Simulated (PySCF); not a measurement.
**Telling isomers of C$_{6}$H$_{4}$F$_{2}$ apart by NMR**

- GFN2-xTB geometry
- shieldings: GIAO PBE0/pcSseg-1
- run in PySCF
- fast rotation and ring inversion assumed for equivalent nuclei, non-relativistic, no solvent model, single conformer

Referencing at the same level of theory: TMS for $^{1}$H and $^{13}$C. Splittings of carbon signals by F and P are missing where no couplings were computed. Where no couplings were computed, multiplicities follow the n + 1 count of equivalent neighbours, and m marks all less simple cases (inequivalent or close neighbours, rings, F or P nearby). Shifts are as computed. Against solution values, carbons near 30 ppm lie about +3 ppm off and those near 130 ppm about +5 ppm. Of 1211 compounds with measured shifts, 218 miss one by over three times the rms of a fit or turn the order of signals round; such compounds aren't used in these exercises.

(1) Tabulate the signals of `Fc1ccc(F)cc1`, `Fc1ccccc1F` and their relative energies.

(2) What is the quickest way to tell Fc1ccc(F)cc1 from Fc1ccccc1F?

Answers

(1) 
```tsv
SMILES	carbon types	δC	δH	E rel. (kcal/mol)
Fc1ccc(F)cc1	2×C 4×CH	168.3, 122.6	7.34 (m, 4H)	0.0
Fc1ccccc1F	2×C 4×CH	160.7, 129.7, 124.5	7.50 (m, 2H), 7.36 (m, 2H)	3.5
```

Energies are electronic energies at PBE0/pcSseg-1 on these geometries, without zero-point or thermal terms, each for the one conformer computed, which needn't be the lowest.

(2) Count the carbon signals: 2 against 3. The first has an aromatic carbon bearing fluorine (C) at 168.3 ppm, the second an aromatic carbon bearing fluorine (C) at 160.7 ppm.

Of two timed runs behind this (PBE0/pcSseg-1 NMR shielding; inputs of 12 atoms), the shorter took 17 s of wall time and the longer 19 s, on one thread (processor not recorded).
